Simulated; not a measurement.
Fm67+, 33 electrons, occupied as [Ar] 3d10 4s2 4p3. Calculated with a radial shooting solver on a logarithmic mesh with Libxc functionals: non-relativistic Kohn-Sham, LB94 model potential, spin-polarised, spherical densities, point nucleus; open shells are filled with parallel spins first (spin-orbit coupling, left out, can overturn this in heavy ions); relativity is left out, which matters for an element this heavy.

Normalised radial functions P(r) = r R(r), r in bohr:

```
   r/bohr * 3p up, o 4p down (the largest magnitude, 2.95, reaches the edge; | marks zero, & curves that meet)
0.0009054                             &
 0.001021                             &
 0.001151                             &
 0.001298                             &
 0.001463                             &
  0.00165                             &
  0.00186                             &
 0.002081                             &
 0.002346                             &
 0.002645                             o*
 0.002982                             o*
 0.003362                             |&
 0.003791                             |&
 0.004274                             |&
 0.004819                             |o*
  0.00539                             |o*
 0.006078                             | &
 0.006853                             | o*
 0.007726                             | o *
 0.008711                             |  o*
 0.009822                             |  o *
  0.01107                             |   o *
  0.01249                             |    o  *
  0.01397                             |    o   *
  0.01575                             |     o   *
  0.01775                             |      o   *
  0.02002                             |       o    *
  0.02257                             |       o     *
  0.02545                             |        o     *
  0.02869                             |        o      *
  0.03235                             |        o      *
  0.03618                             |        o      *
   0.0408                             |       o     *
    0.046                             |     o     *
  0.05186                             |   o    *
  0.05848                             |o  *
  0.06593                          o *|
  0.07434                      *o     |
  0.08382                *  o         |
  0.09375           *     o           |
   0.1057      *         o            |
   0.1192   *            o            |
   0.1344  *                o         |
   0.1515   *                    o    |
   0.1708      *                      |o
   0.1926          *                  |       o
   0.2172               *             |             o
   0.2429                   *         |                 o
   0.2739                      *      |                    o
   0.3088                         *   |                   o
   0.3482                           * |                o
   0.3925                            *|            o
   0.4426                             *        o
    0.499                             *    o
   0.5626                             *  o
   0.6293                             *o
   0.7096                             &
      0.8                             &
    0.902                             &
```

3p up: eigenvalue -9185.0 eV, 1 radial node at r = 0.0644 bohr, <r> = 0.144 bohr, 90 % of the charge inside 0.213 bohr. 4p down (empty): eigenvalue -4717.1 eV, 2 radial nodes at r = 0.0602, 0.168 bohr, <r> = 0.284 bohr, 90 % of the charge inside 0.403 bohr.

The calculation behind this took 0.12 s of wall time on one thread (processor not recorded).
